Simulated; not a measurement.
The numbers below are computed, except where a source is named.
All-electron atom: Po in [Xe] 4f14 5d9 6s2 6p4 7p1 (not the ground configuration).

Code: a radial shooting solver on a logarithmic mesh with Libxc functionals. Model: Dirac Kohn-Sham, HCTH/407, spin-unpolarised, spherical densities, point nucleus; open shells fill j = l - 1/2 first.

Energy parts (eV):
total: -605691.39
kinetic: 711830.45
electron-nucleus: -1537674.46
Hartree: 231560.31
exchange-correlation: -11407.69

Orbitals (lengths in bohr, moments of r in powers of bohr):
orbital  occ.  eigenvalue (eV)   <1/r>
1s1/2       2        -93103.87   105.4
2s1/2       2        -16810.02   26.16
2p1/2       2        -16160.78   26.08
2p3/2       4        -13704.19   20.52
3s1/2       2        -4090.460   9.581
3p1/2       2        -3796.742   9.488
3p3/2       4        -3244.403   8.028
3d3/2       4        -2765.177   7.933
3d5/2       6        -2648.359   7.613
4s1/2       2        -960.7986   4.081
4p1/2       2        -832.4272   3.971
4p3/2       4        -695.0955   3.465
4d3/2       4        -486.7060   3.275
4d5/2       6        -461.0277   3.163
4f5/2       6        -189.3923   2.845
4f7/2       8        -183.3601   2.802
5s1/2       2        -182.7214   1.728
5p1/2       2        -137.2578   1.611
5p3/2       4        -109.6080   1.427
5d3/2       4         -44.9851   1.169
5d5/2       5         -41.3494   1.128
6s1/2       2         -23.1913  0.6629
6p1/2       2         -12.7437  0.5547
6p3/2       2          -9.5871  0.4837
6d3/2       0          -0.9526  0.1978
6d5/2       0          -0.8898  0.1863
7s1/2       0          -2.6531  0.2148
7p1/2       1          -1.3022  0.1538
7p3/2       0          -1.1017  0.1361

The highest occupied level is 7p1/2 at -1.302 eV. The configuration is held as typed, so some empty levels lie below it. The density falls to 0.001 e/bohr^3 at r = 4.56 bohr. Summed over all electrons, <r^2> = 139.7 bohr^2, which gives a Langevin (diamagnetic) susceptibility term of -111 x 10^-6 cm^3/mol.

The run behind this took 0.34 s of wall time on one thread (processor not recorded).
